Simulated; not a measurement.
Consider the redistribution: `NB(S)[SiH2][SiH3]` + `C=C([SiH3])OC` → `COB(N)S` + `C=C([SiH3])[SiH2][SiH3]`.

Isolated molecules relaxed with PBE0-D4/def2-TZVP; ΔE leaves out vibrations. CCSD(T)/CBS adds triple-zeta CCSD(T) − MP2 to the extrapolated MP2 energy (def2 sets, frozen cores). DFT in def2-TZVPP. B3LYP here is the variant with VWN-RPA as its local correlation; programs differ in this. One conformer a species, not always the lowest.

`NB(S)[SiH2][SiH3]`:

Cartesian coordinates in Å:
```
N 0.271 2.238 -0.099
B -0.481 1.107 0.213
S -2.264 0.988 -0.088
Si 0.419 -0.532 0.982
Si 0.453 -2.250 -0.607
H -0.110 3.073 -0.514
H 1.259 2.293 0.081
H -2.471 2.205 -0.625
H -0.279 -1.031 2.201
H 1.827 -0.209 1.363
H 1.172 -3.451 -0.100
H 1.139 -1.786 -1.845
H -0.936 -2.646 -0.963
```

`C=C([SiH3])OC`:

Z-matrix (Å, degrees):
```
Si
C 1 1.877
H 1 1.486 2 110.2
H 1 1.486 2 110.2 3 -119.7
H 1 1.485 2 108.2 3 120.2
O 2 1.356 1 111.9 3 60.0
C 2 1.336 1 122.5 3 -120.0
C 6 1.409 2 117.2 1 180.0
H 7 1.081 2 119.1 1 -0.0
H 7 1.083 2 123.8 1 180.0
H 8 1.095 6 111.0 2 -60.7
H 8 1.089 6 106.5 2 -179.9
H 8 1.095 6 111.1 2 60.8
```

`COB(N)S`:

Cartesian coordinates in Å:
```
C -1.021 -0.661 -1.151
O -0.136 0.350 -0.748
B 0.492 0.387 0.463
N 1.348 1.470 0.717
S 0.304 -0.871 1.793
H -1.895 -0.718 -0.494
H -1.363 -0.420 -2.158
H -0.530 -1.640 -1.178
H 1.858 1.592 1.572
H 1.492 2.191 0.032
H -0.551 -1.680 1.153
```

`C=C([SiH3])[SiH2][SiH3]`:

Z-matrix (Å, degrees):
```
Si
C 1 1.866
H 1 1.488 2 110.5
H 1 1.487 2 109.3 3 120.7
H 1 1.488 2 110.4 3 -118.9
Si 2 1.869 1 121.0 3 58.9
C 2 1.337 1 119.4 3 -122.3
Si 6 2.343 2 111.0 1 64.6
H 6 1.491 2 110.1 1 -55.1
H 6 1.491 2 109.0 1 -174.3
H 7 1.089 2 122.3 1 -180.0
H 7 1.089 2 122.2 1 0.1
H 8 1.488 6 110.6 2 -62.4
H 8 1.488 6 110.3 2 177.5
H 8 1.488 6 110.2 2 57.5
```

```tsv
level	ΔE (kJ/mol)	difference from CCSD(T)/CBS
PBE-D4	-139.3	25.2
r2SCAN-D4	-152.9	11.6
PBE0-D4	-150.4	14.1
B3LYP-D4	-158.0	6.5
ωB97X-V	-156.0	8.5
ωB97M-V	-162.7	1.8
B2PLYP	-160.4	4.1
PBE	-136.9	27.6
r2SCAN	-152.3	12.2
PBE0	-148.3	16.2
B3LYP	-154.2	10.3
HF/def2-TZVPP	-179.3	-14.8
MP2/def2-TZVPP	-169.3	-4.8
SCS-MP2/def2-TZVPP	-168.8	-4.3
CCSD/def2-TZVPP	-165.7	-1.2
CCSD(T)/def2-TZVPP	-162.1	2.4
HF/def2-QZVPP	-180.5	-16.0
MP2/def2-QZVPP	-171.1	-6.6
SCS-MP2/def2-QZVPP	-170.8	-6.3
HF/CBS(def2)	-180.6	-16.1
MP2/CBS(def2)	-171.7	-7.2
CCSD/CBS(def2)	-168.2	-3.7
CCSD(T)/CBS	-164.5	0
```

Largest T1 diagnostic among the species: 0.014.

From PBE to PBE0 (25 % exact exchange), in def2-TZVPP and without D4, ΔE moves by −11.3 kJ/mol. The D4 term adds −3.9 kJ/mol with B3LYP and −2.1 kJ/mol with PBE0; it sums over pairs of atoms, weighted by their polarisabilities, and B3LYP, whose exchange is more repulsive, gets the larger term.

CCSD(T)/CBS has its own doubt, a few kJ/mol and more with outer-core shells, so smaller differences from it don't rank the levels.

Wall times of runs on species here (11 to 15 atoms): PBE-D4/def2-TZVPP single point (4 runs), 2 to 2.8 s each on 2 to 4 threads, plus one NVIDIA H100 GPU for one of the runs; B3LYP-D4/def2-TZVPP single point (4 runs), 2.4 to 6 s each on 2 to 4 threads, plus one NVIDIA H100 GPU for one of the runs; wB97X-V/def2-TZVPP single point (4 runs), 2.6 to 9.5 s each on 2 to 4 threads, plus one NVIDIA H100 GPU for one of the runs; wB97M-V/def2-TZVPP single point (4 runs), 3.9 to 14 s each on 2 to 4 threads, plus one NVIDIA H100 GPU for one of the runs; PBE0-D4/def2-TZVP relaxation (4 runs), 22 s to 3.2 min each on 2 to 4 threads, plus one NVIDIA H100 GPU for one of the runs; CCSD(T)/def2-TZVPP single point (4 runs), 10 s to 3.4 min each on 2 to 4 threads, plus one NVIDIA H100 GPU for one of the runs. They ran on various AMD EPYC and Arm Neoverse processors. The hosts and some GPUs were shared with other jobs. The program was a development build.
